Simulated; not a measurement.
Reactions of C2H6ClNOSi (`CC(=O)N[SiH2]Cl`).

Computed with an electronic-structure code on PBE0-D4/def2-TZVP structures; ΔE is electronic, products minus reactants. CCSD(T)/CBS adds triple-zeta CCSD(T) − MP2 to the extrapolated MP2 energy (def2 sets, frozen cores). This one scheme is used for every species, atoms too. DFT in def2-TZVPP. Open shells (•) are unrestricted, without spin–orbit coupling. Spin–orbit coupling would lower the free atoms: a little for C, Cl, O, Si. For Ge outer-core shells are correlated without core-valence functions, so the limit isn't a true one: a few kJ/mol of doubt a bond, and 10 to 20 or more in all where bonds break to atoms. Scalar relativity is left out up to krypton. Each species was taken in one conformer, which may not be the lowest.

| reaction | PBE0-D4 (eV) | B2PLYP (eV) | ωB97M-V (eV) |
| --- | --- | --- | --- |
| `CC(=O)N[SiH2]Cl` → `C=C[Si](N)(O)Cl` | -0.88 | -0.98 | -1.01 |
| `CC(=O)N[SiH2]Cl` → 2 C• + Cl• + 6 H• + N• + O• + Si• | 48.25 | 47.58 | 48.37 |
| `CC(=O)N[SiH2]Cl` + CH₃OH → `CO[SiH2]Cl` + `CC(N)=O` | -0.42 | -0.50 | -0.44 |
| `CC(=O)N[SiH2]Cl` + `C[NH][GeH2][Cl]` → `C[N]([SiH2]Cl)[GeH2][Cl]` + `CC(N)=O` | -0.07 | -0.05 | -0.05 |
| `CC(=O)N[SiH2]Cl` → `C[C]=O`• + `[NH][SiH2]Cl`• | 4.75 | 4.57 | 4.80 |
| `CC(=O)N[SiH2]Cl` → `NC(=O)[SiH2]CCl` | 2.32 | 2.37 | 2.39 |
| `CC(=O)N[SiH2]Cl` + `C=C=NC` → `C=C=N[SiH2]Cl` + `CNC(C)=O` | -0.10 | -0.11 | -0.06 |
| `CC(=O)N[SiH2]Cl` → `N[SiH](C=O)CCl` | 2.33 | 2.29 | 2.28 |
| `CC(=O)N[SiH2]Cl` + `CN[SiH2]Cl` → `CN([SiH2]Cl)[SiH2]Cl` + `CC(N)=O` | -0.04 | -0.01 | -0.02 |
| `CC(=O)N[SiH2]Cl` + `[NH2][GeH2][Cl]` → `Cl[SiH2][NH][GeH2][Cl]` + `CC(N)=O` | -0.06 | -0.07 | -0.04 |

(1) Give the CCSD(T)/CBS values in the same order. (An estimate is asked.)

Largest T1 diagnostic: 0.019, for `C[C]=O`•.

## Answers

(1) Computed: -1.14, 48.09, -0.42, -0.05, 4.80, 2.40, -0.05, 2.23, -0.02, -0.04 eV.

Wall times of runs on species here (6 to 13 atoms): PBE0-D4/def2-TZVPP single point (18 runs), 1.2 to 6.5 s each on 2 to 4 threads, plus one NVIDIA H100 GPU for 7 of the runs; PBE0-D4/def2-TZVP vibrational analysis (9 runs), 29 s to 2.5 min each on 2 to 4 threads. They ran on various AMD EPYC, Arm Neoverse and Intel Xeon processors (where recorded). Some hosts and some GPUs were shared, so the times are rough. The program was a development build.
